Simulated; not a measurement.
Several starts with the same atoms were relaxed. GeH3Cl. Multiplicity 1 throughout.

Level of theory: PBE/def2-TZVP, restricted.

|  | start | first stationary point | final structure | point group | ΔE (kcal/mol) |
|---|---|---|---|---|---|
| A | tetrahedral | minimum | same bonds, tetrahedral | C3v | 0.0 |
| B | seesaw, trans Cl/H | minimum | same bonds, tetrahedral | C3v | 0.0 |
| C | square pyramidal with the centre at the apex | minimum | same bonds, tetrahedral | C3v | 0.0 |
| D | seesaw, trans H/H | minimum | same bonds, tetrahedral | C3v | 0.0 |
| E | square planar, trans Cl/H, H/H | first-order saddle (C2v; four-coordinate with largest angles of 180° and 166°, trans Cl/H, H/H; against the end: Cl–Ge 2.35 against 2.17 Å; Ge–H 1.56/1.61 against 1.54 Å; sorted bond angles differing by up to 73°) | same bonds, tetrahedral | C3v | 0.0 |
| F | trigonal monopyramidal, Cl at the apex | minimum | same bonds, tetrahedral | C3v | 0.0 |
| G | square pyramidal with the centre at the apex | minimum | same bonds, tetrahedral | C3v | 0.0 |
| H | trigonal monopyramidal, H at the apex | minimum | same bonds, tetrahedral | C3v | 0.0 |
| I | square planar, trans Cl/H, H/H | first-order saddle (C2v; four-coordinate with largest angles of 180° and 166°, trans Cl/H, H/H; against the end: Cl–Ge 2.35 against 2.17 Å; Ge–H 1.56/1.61 against 1.54 Å; sorted bond angles differing by up to 73°) | same bonds, tetrahedral | C3v | 0.0 |

A symmetric start tends to keep its symmetry and may stop on a saddle point; such points were followed down their imaginary modes. ΔE is the electronic energy of the final structure above the lowest one found. Bonds are judged by distance (1.2 times the sum of covalent radii, 1.32 for bridging hydrogen, 1.5 where pieces are held stiffly; atoms across a flat four-ring of two O, N, S or halogen bridges, and doubly bridged s-block atoms, are not joined). An optimiser finds the nearest stationary point, so a lower structure may exist.
